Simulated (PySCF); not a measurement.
[ThO]2+: one run

[ThO]2+ (singlet). PySCF 2.14.0, RKS PBE0, Th Stuttgart RSC 1997 with ECP60, O def2-SVP; non-relativistic Hamiltonian with scalar-relativistic core potentials where named; density fitting; no spin-orbit coupling. Purpose: singlet excitations, Tamm-Dancoff PBE0.

```python
mol = gto.M(atom='''
Th     0.00000     0.00000    -0.09400
O      0.00000     0.00000     1.68345''',
    basis={'Th': 'Stuttgart RSC 1997', 'O': 'def2-SVP'},
    ecp={'Th': 'Stuttgart RSC 1997'},
    charge=2, spin=0)
mf = dft.RKS(mol, xc='PBE0')
mf.grids.atom_grid = (50, 194)  # f atoms: unpruned, at least (60, 302)
mf = mf.density_fit()  # fitting sets: Th AutoAux, O def2-universal-JKFIT
mf.conv_tol = 1e-08; mf.max_cycle = 55
mf.kernel(dm0)  # dm0: converged density of the relaxed state
td = mf.TDA(); td.nstates = 8; td.kernel()
```

Run from Python with OMP_NUM_THREADS=2; the lines above give its settings. Where DIIS fails, smearing, a level shift and second-order steps follow.
It took 18 s on 2 threads of Arm Neoverse V2, on a shared host, from an already converged density.

Task: Where do the frontier levels lie, over both spins?

Result: HOMO -21.03 eV, LUMO -14.04 eV. 

Task: What are the Mulliken charges and spins?

Result: 
```csv
atom,charge (e),spin (e)
Th1,2.235,0.000
O2,-0.235,0.000
```

Task: Which singlet excitations follow (Tamm-Dancoff, 8 states)?

Result: 
```tsv
state	eV	oscillator strength
1	5.09	0.0000
2	5.09	0.0000
3	5.25	0.0000
4	5.25	0.0000
5	5.25	0.0127
6	5.25	0.0127
7	5.25	0.0019
8	5.79	0.0120
```
Functionals without range separation put charge-transfer states too low; the basis has no diffuse functions.

The geometry was relaxed with BP86 (Th Stuttgart RSC 1997 with ECP60, O def2-SVP).
